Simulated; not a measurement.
All-electron atom: Rn+ in [Xe] 4f14 5d9 6s2 6p6 (not the ground configuration). Calculated with a radial shooting solver on a logarithmic mesh with Libxc functionals: Dirac Kohn-Sham, BLYP, spin-unpolarised, spherical densities, point nucleus; open shells fill j = l - 1/2 first. Some entries of the table are withheld. Estimate them.

orbital,occ.,eigenvalue (hartree),<r^2> (bohr^2),r(max) (bohr)
1s1/2,2,-3619.084,0.0003148,(1)
2s1/2,2,-658.8529,0.004692,0.05362
2p1/2,2,-633.7740,0.003277,0.03889
2p3/2,4,-532.6245,0.004452,0.04708
3s1/2,2,-161.9896,0.03036,(2)
3p1/2,2,-150.6501,0.02747,0.1403
3p3/2,4,-127.7712,0.03371,0.1568
3d3/2,4,-109.4309,0.02553,0.1212
3d5/2,6,-104.6429,0.02721,0.1257
4s1/2,2,-39.04704,0.1435,0.3379
4p1/2,2,-34.05628,0.1446,0.3347
4p3/2,4,-28.30330,0.1742,0.3674
4d3/2,4,-20.24696,0.1776,0.3569
4d5/2,6,-19.17568,0.1875,0.3666
4f5/2,6,-8.65736,0.1935,0.3185
4f7/2,8,-8.39835,0.1989,0.3229
5s1/2,2,-7.94189,0.6585,0.7197
5p1/2,2,-6.12838,0.7343,0.7477
5p3/2,4,-4.91097,0.8916,0.8208
5d3/2,4,-2.30203,1.241,0.9152
5d5/2,5,-2.13372,1.321,0.9413
6s1/2,2,-1.19612,3.620,1.614
6p1/2,2,-0.74209,4.918,1.813
6p3/2,4,-0.58158,6.337,2.036

Answer. 
(1) 1s1/2 r(max) (bohr): 0.009112
(2) 3s1/2 r(max) (bohr): 0.1510

Cost: the run behind this took 0.18 s of wall time on one thread (processor not recorded).
